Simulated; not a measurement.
`C[Si](F)(Cl)Br` → `F[Si]Br` + `CCl` at 600 K and 1 bar (silylene formation by 1,1-elimination).

Gas-phase electronic energies from the program, PBE0-D4/def2-TZVP geometries. CCSD(T)/CBS is the MP2 limit (def2-TZVPP, def2-QZVPP) plus CCSD(T) − MP2 in def2-TZVPP, frozen cores. This one scheme is used for every species. For Br outer-core shells are correlated without core-valence functions, which leaves a few kJ/mol of doubt a bond. Scalar relativity is left out up to krypton.

```tsv
species	CCSD(T)/CBS energy (Eh)	H − E (kJ/mol)	S (J/(mol·K))
`C[Si](F)(Cl)Br`	-3462.01883	170.5	441.6
`F[Si]Br`	-2962.26094	37.1	324.0
`CCl`	-499.63220	125.0	268.9
```

H − E and S are ideal-gas, rigid-rotor, harmonic terms from PBE0-D4/def2-TZVP, for one conformer and one mirror image of each species. 1 Eh = 2625.50 kJ/mol, R = 8.31446 J/(mol·K).

By hand: ΔE, ΔH, ΔS and ΔG.

ΔE = (-2962.26094) + (-499.63220) − (-3462.01883) = 0.12569 Eh = 330.0 kJ/mol. Δ(H − E) = 37.1 + 125.0 − 170.5 = -8.4, so ΔH = 321.6 kJ/mol. ΔS = 324.0 + 268.9 − 441.6 = 151.3 J/(mol·K). ΔG = 321.6 − 600 × (151.3)/1000 = 230.8 kJ/mol.

By hand: the equilibrium constant, and the temperature at which ΔG would vanish if ΔH and ΔS stayed fixed.

log₁₀ K = −ΔG/(RT ln 10) = -20.1. ΔG = 0 at ΔH/ΔS = 2126 K.

The number of gas molecules changes by +1, which sets the sign of ΔS. A doubt of 5 kJ/mol in ΔE shifts log₁₀ K by 0.4 here. Other conformers and mirror images would add mixing entropy, several J/(mol·K) or more a flexible species. These are equilibria of isolated gas molecules and say nothing of rates. Largest T1 diagnostic: 0.012 (customary marks: 0.02 for closed shells, 0.045 for open ones).

Wall-clock times of runs on species here (3 to 8 atoms): PBE0-D4/def2-TZVPP single point (3 runs), 0.9 to 3.9 s each; PBE0-D4/def2-TZVP relaxation (3 runs), 6.5 to 30 s each; PBE0-D4/def2-TZVP vibrational analysis (3 runs), 11 s to 2.5 min each; CCSD(T)/def2-QZVPP single point (2 runs), 28 s each. They ran on 2 to 4 threads of Arm Neoverse V1 (where recorded). Some hosts were shared, and the program was a development build.
